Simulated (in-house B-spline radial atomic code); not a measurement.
Spin-orbit splittings of orbital energies (j = l + 1/2 less j = l - 1/2) and ratios of mean radii (lower j over upper j) along the 24-electron series, configuration [Ar] 3d6. Computed with a radial B-spline atomic code at the basis-set limit: Dirac-Hartree-Fock, average of the configuration, finite nuclei.

| ion | Z | splitting of 3p (eV) | radius ratio of 3p | splitting of 2p (eV) | radius ratio of 2p | splitting of 3d (eV) | radius ratio of 3d |
| --- | --- | --- | --- | --- | --- | --- | --- |
| Fr63+ | 87 | 734.2 | 0.90645 | 2941.95 | 0.84202 | 156.58 | 0.96813 |
| Ra64+ | 88 | 778.04 | 0.90386 | 3110.02 | 0.83773 | 165.18 | 0.96733 |
| Ac65+ | 89 | 824.15 | 0.9012 | 3286.48 | 0.83336 | 174.13 | 0.96653 |
| Th66+ | 90 | ? | ? | ? | ? | ? | ? |
| Pa67+ | 91 | 923.55 | 0.89572 | 3666 | 0.82435 | 193.15 | 0.96489 |
| U68+ | 92 | 977.05 | 0.89289 | 3869.84 | 0.81972 | 203.24 | 0.96406 |
| Np69+ | 93 | ? | ? | ? | ? | ? | ? |
| Pu70+ | 94 | 1092.4 | 0.88702 | 4308.43 | 0.81014 | 224.62 | 0.96235 |
| Am71+ | 95 | ? | ? | ? | ? | ? | ? |
| Cm72+ | 96 | 1219.8 | 0.88087 | 4791.57 | 0.80016 | 247.68 | 0.9606 |
| Bk73+ | 97 | 1288.36 | 0.87769 | 5051.15 | 0.79501 | 259.87 | 0.95971 |

Q: Fill in the row of Th66+.

A: splitting of 3p (eV): 872.6; radius ratio of 3p: 0.8985; splitting of 2p (eV): 3471.59; radius ratio of 2p: 0.82891; splitting of 3d (eV): 183.45; radius ratio of 3d: 0.96572.

Q: Fill in the row of Np69+.

A: splitting of 3p (eV): 1033.34; radius ratio of 3p: 0.88998; splitting of 2p (eV): 4083.98; radius ratio of 2p: 0.81497; splitting of 3d (eV): 213.72; radius ratio of 3d: 0.96321.

Q: Fill in the row of Am71+.

A: splitting of 3p (eV): 1154.5; radius ratio of 3p: 0.88398; splitting of 2p (eV): 4544.11; radius ratio of 2p: 0.80521; splitting of 3d (eV): 235.93; radius ratio of 3d: 0.96148.

Q: With what power of Z does the column «splitting of 3d (eV)» change over this range?

A: A fit of the logarithm of its size against log Z from Z = 87 to 97 has slope 4.66. An unscreened hydrogenic electron would give 4 at low Z; screening and relativity both raise the apparent power.

Timing: 11 timed runs behind this took 0.45 to 0.97 s of wall time each (median 0.59 s), on one thread (processor not recorded).
